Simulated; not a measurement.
Reactions of C2H5BOSi, SMILES `BC1=C[SiH2]O1`.

Computed with an electronic-structure code on PBE0-D4/def2-TZVP structures; ΔE is electronic, products minus reactants. CCSD(T)/CBS is the MP2 limit (def2-TZVPP, def2-QZVPP) plus CCSD(T) − MP2 in def2-TZVPP, frozen cores. This one scheme is used for every species, atoms too. DFT in def2-TZVPP. Open shells (•) are unrestricted, without spin–orbit coupling. Spin–orbit coupling would lower the free atoms: a little for B, C, O, Si. One conformer a species, not always the lowest. Close contacts that the SMILES don't draw, and that count in the energies: O···B 1.66 Å in `BC(O)O`.

```tsv
reaction	CCSD(T)/CBS(def2) (eV)
`BC1=C[SiH2]O1` + `OCO` → `BC(O)O` + `C1=C[SiH2]O1`	?
`BC1=C[SiH2]O1` + `[CH3][Al]([CH3])[NH2]` → `B[NH][Al]([CH3])[CH3]` + `C1=C[SiH2]O1`	?
`BC1=C[SiH2]O1` + `B[SiH2]F` → `BB[SiH2]F` + `C1=C[SiH2]O1`	?
`BC1=C[SiH2]O1` + `N=CF` → `BN=CF` + `C1=C[SiH2]O1`	-0.91
`BC1=C[SiH2]O1` → B• + 2 C• + 5 H• + O• + Si•	40.28
`BC1=C[SiH2]O1` + `OCO` → `BOCO` + `C1=C[SiH2]O1`	-1.21
`BC1=C[SiH2]O1` + `CC=N` → `BN=CC` + `C1=C[SiH2]O1`	-1.00
`BC1=C[SiH2]O1` + NH₃ → `NC1=C[SiH2]O1` + BH₃	0.40
`BC1=C[SiH2]O1` + H₂ → `C1=C[SiH2]O1` + BH₃	0.09
```

(1) Fill in the missing values. (Estimate.)

Largest T1 diagnostic: 0.015, for `BN=CC`.

## Answers

(1) Computed: `BC1=C[SiH2]O1` + `OCO` → `BC(O)O` + `C1=C[SiH2]O1`: +0.34 eV; `BC1=C[SiH2]O1` + `[CH3][Al]([CH3])[NH2]` → `B[NH][Al]([CH3])[CH3]` + `C1=C[SiH2]O1`: -1.14 eV; `BC1=C[SiH2]O1` + `B[SiH2]F` → `BB[SiH2]F` + `C1=C[SiH2]O1`: +0.07 eV.

Wall-clock times of runs on species here (2 to 14 atoms): PBE0-D4/def2-TZVPP single point (17 runs), 0.05 to 3.6 s each; MP2/def2-QZVPP single point (12 runs), 6.5 to 32 s each; PBE0-D4/def2-TZVP relaxation (17 runs), 0.15 to 86 s each; PBE0-D4/def2-TZVP vibrational analysis (15 runs), 0.15 s to 2.3 min each. They ran on 2 to 4 threads of various AMD EPYC, Arm Neoverse and Intel Xeon processors (where recorded). Some hosts were shared, so the times are rough. The program was a development build.
